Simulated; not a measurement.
`C#CBF` + `CBC` → `C#CBBC` + fluoromethane at 700 K and 1 bar (formal exchange of groups at a B–F bond).

Calculated with an electronic-structure code (gas phase, PBE0-D4/def2-TZVP geometries, no zero-point term in ΔE). CBS: MP2 limit from def2 TZ/QZ plus the TZ coupled-cluster correction, frozen cores. This one scheme is used for every species. Each species was taken in one conformer, which may not be the lowest.

| species | CCSD(T)/CBS energy (Eh) | H − E (kJ/mol) | S (J/(mol·K)) |
| --- | --- | --- | --- |
| `C#CBF` | -201.88373 | 137.5 | 349.3 |
| `CBC` | -105.11307 | 282.8 | 377.9 |
| `C#CBBC` | -167.26726 | 287.5 | 461.9 |
| `CF` | -139.63461 | 133.6 | 263.9 |

H − E and S are ideal-gas, rigid-rotor, harmonic terms from PBE0-D4/def2-TZVP, for one conformer and one mirror image of each species. 1 Eh = 2625.50 kJ/mol, R = 8.31446 J/(mol·K).

**Question.** By hand: ΔE, ΔH, ΔS and ΔG.

**Answer.** ΔE = (-167.26726) + (-139.63461) − (-201.88373) − (-105.11307) = 0.09493 Eh = 249.2 kJ/mol. Δ(H − E) = 287.5 + 133.6 − 137.5 − 282.8 = 0.8, so ΔH = 250.0 kJ/mol. ΔS = 461.9 + 263.9 − 349.3 − 377.9 = -1.4 J/(mol·K). ΔG = 250.0 − 700 × (-1.4)/1000 = 251.0 kJ/mol.

**Question.** By hand: the equilibrium constant, and the temperature at which ΔG would vanish if ΔH and ΔS stayed fixed.

**Answer.** log₁₀ K = −ΔG/(RT ln 10) = -18.7. ΔH and −TΔS have one sign here, so there is no such temperature.

The number of gas molecules stays the same, so ΔS is small and ΔH decides. A doubt of 5 kJ/mol in ΔE shifts log₁₀ K by 0.4 here. Other conformers and mirror images would add mixing entropy, several J/(mol·K) or more a flexible species. These are equilibria of isolated gas molecules and say nothing of rates. Largest T1 diagnostic: 0.015 (customary marks: 0.02 for closed shells, 0.045 for open ones).

ΔS is within the doubt of such terms, so its sign, and with it that verdict, could turn.

Wall times of runs on species here (5 to 11 atoms): PBE0-D4/def2-TZVP relaxation (4 runs), 4.2 s to 2 min each; PBE0-D4/def2-TZVP vibrational analysis (4 runs), 7.5 s to 7.4 min each. They ran on 2 threads of Intel Xeon at 2.5 GHz (where recorded). Some hosts were shared, and the program was a development build.
